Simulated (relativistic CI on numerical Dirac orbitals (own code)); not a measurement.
# Line list: Electric-dipole lines, Cn102+

Method of calculation: Dirac-Coulomb-Breit CI, orbitals from a KLI potential per configuration, model QED (radiative potential, 1s self-energy scaled to tabulated hydrogen-like ionisation energies up to Z = 110 and extrapolated), unscaled Slater integrals (own radial code, finite nucleus).

CI space (outside the closed core 1s2): 2s²2p⁶, 2s²2p⁵3s, 2s²2p⁵3p, 2s²2p⁵3d, 2s2p⁶3s, 2s²2p⁵4s, 2s2p⁶3p, 2s²2p⁵4p, 2s²2p⁴3s², 2s²2p⁵4d, 2s²2p⁵4f, 2s2p⁶3d, 2s²2p⁴3s3p, 2s²2p⁴3s3d, 2s²2p⁴3p², 2s²2p⁴3p3d. Levels of other configurations are missing.

| λ vac (nm) | Lower | Upper | A (s⁻¹) | log gf | S velocity/length |
| --- | --- | --- | --- | --- | --- |
| 0.05444 | 2s²2p⁵3s ³P°2 [2] | 2s²2p⁴3s3d ³D3 [136] | 4.93e+15 | 0.19 | 0.99 |
| 0.05445 | 2s²2p⁵3p ³D2 [4] | 2s²2p⁴3p3d ³F°3 [149] | 4.87e+15 | 0.18 | 0.99 |
| 0.05460 | 2s²2p⁵3s ¹P°1 [3] | 2s²2p⁴3s3d ¹D2 [135] | 8.76e+15 | 0.29 | 0.99 |
| 0.05461 | 2s²2p⁵3s ¹P°1 [3] | 2s²2p⁴3s3d ³P1 [134] | 9.20e+15 | 0.09 | 0.99 |
| 0.05461 | 2s²2p⁵3s ³P°2 [2] | 2s²2p⁴3s3d ³P2 [133] | 9.54e+15 | 0.33 | 0.99 |
| 0.05462 | 2s²2p⁵3s ³P°2 [2] | 2s²2p⁴3s3d ³D3 [132] | 1.03e+16 | 0.51 | 0.99 |
| 0.05464 | 2s²2p⁵3p ³P1 [5] | 2s²2p⁴3p3d ³D°2 [147] | 6.19e+15 | 0.14 | 0.99 |
| 0.05464 | 2s²2p⁵3p ³D2 [4] | 2s²2p⁴3p3d ³F°3 [146] | 1.02e+16 | 0.51 | 0.99 |
| 0.05466 | 2s²2p⁵3p ³D2 [4] | 2s²2p⁴3p3d ³P°2 [144] | 6.41e+15 | 0.16 | 0.98 |
| 0.05498 | 2s²2p⁶ ¹S0 [1] | 2s²2p⁵3d ¹P°1 [17] | 1.57e+16 | 0.33 | 0.99 |
| 0.15481 | 2s²2p⁵3p ³D3 [6] | 2s²2p⁵4d ³F°4 [34] | 7.69e+14 | 0.40 | 0.99 |
| 0.15935 | 2s²2p⁵3d ³F°3 [11] | 2s²2p⁵4f ³G4 [38] | 1.58e+15 | 0.73 | 1.00 |
| 0.15965 | 2s²2p⁵3d ³D°2 [13] | 2s²2p⁵4f ³F3 [41] | 1.26e+15 | 0.53 | 1.00 |
| 0.16937 | 2s²2p⁵3d ³F°4 [14] | 2s²2p⁵4f ³G5 [42] | 1.57e+15 | 0.87 | 1.00 |
| 0.16962 | 2s²2p⁵3d ¹D°2 [15] | 2s²2p⁵4f ¹F3 [44] | 1.28e+15 | 0.59 | 1.00 |
| 0.16996 | 2s²2p⁵3d ³D°3 [16] | 2s²2p⁵4f ³F4 [45] | 1.40e+15 | 0.74 | 1.00 |
| 0.17101 | 2s²2p⁵3d ¹P°1 [17] | 2s²2p⁵4f ¹D2 [43] | 1.25e+15 | 0.44 | 1.00 |
| 0.36468 | 2s²2p⁵3s ³P°2 [2] | 2s²2p⁵3p ³D3 [6] | 1.46e+14 | 0.31 | 1.02 |
| 0.36514 | 2s²2p⁵3p ³D2 [4] | 2s²2p⁵3d ³F°3 [11] | 1.08e+14 | 0.18 | 0.99 |
| 0.89637 | 2s²2p⁵4s ³P°2 [18] | 2s²2p⁵4p ³D3 [24] | 3.43e+13 | 0.46 | 1.03 |

Terms are leading LS components. Brackets give the number of a level in order of energy, since labels repeat. The list gives strong lines, with weight on those to low levels, among the lowest 149 of 387 levels, so that lines to higher ones, which can be the strongest, are missing. Levels whose partners in the same complex of configurations lie outside the list can be far off, and so can their lines. Rates are taken at the computed energies, electric ones in the length gauge. A velocity-to-length ratio far from 1 marks an uncertain rate.

At this charge energies of transitions that change n are usually good to better than 1 %, and those within a shell (Δn = 0) to a few per cent.

LS names give the leading component of a level, which can be under half, so a name can repeat, a term be missing and a line seem to break the LS rules.

Timing: the run behind this took 0.97 s of wall time on one thread (processor not recorded).
